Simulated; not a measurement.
Consider the redistribution: `CC[SiH2]S` + `C#CC(=O)[SiH3]` → `C#C[SiH2]CC` + `O=C([SiH3])S`.

Program: an electronic-structure code. Geometries: PBE0-D4/def2-TZVP. ΔE: electronic, gas phase. CCSD(T)/CBS adds triple-zeta CCSD(T) − MP2 to the extrapolated MP2 energy (def2 sets, frozen cores). DFT in def2-TZVPP. B3LYP here is the variant with VWN-RPA as its local correlation; programs differ in this. Each species was taken in one conformer, which may not be the lowest.

| level | ΔE (kJ/mol) |
| --- | --- |
| r2SCAN | -4.2 |
| PBE0 | 3.2 |
| B3LYP | -1.1 |
| CCSD/def2-TZVPP | 3.4 |

Q: What does CCSD(T)/CBS give? (An estimate is asked.)

A: the program gave: -0.1 kJ/mol. The listed levels differ from it by -4.1, 3.3, -1.0, 3.5 kJ/mol.

Largest T1 diagnostic among the species: 0.017.

In def2-TZVPP, CCSD(T) changes the Hartree–Fock value by −9.1 kJ/mol (the triples alone add −3.1 kJ/mol) and MP2 changes it by −9.9 kJ/mol. From PBE to PBE0 (25 % exact exchange), in def2-TZVPP and without D4, ΔE moves by +5.6 kJ/mol.

CCSD(T)/CBS has its own doubt, a few kJ/mol and more with outer-core shells, so smaller differences from it don't rank the levels.

Wall-clock times of runs on species here (8 to 13 atoms): PBE0-D4/def2-TZVPP single point (4 runs), 3 to 4.1 s each; PBE0-D4/def2-TZVP vibrational analysis (3 runs), 2 to 3 min each. They ran on 2 to 4 threads of various Arm Neoverse and Intel Xeon processors. The hosts were shared, so the times are rough. The program was a development build.
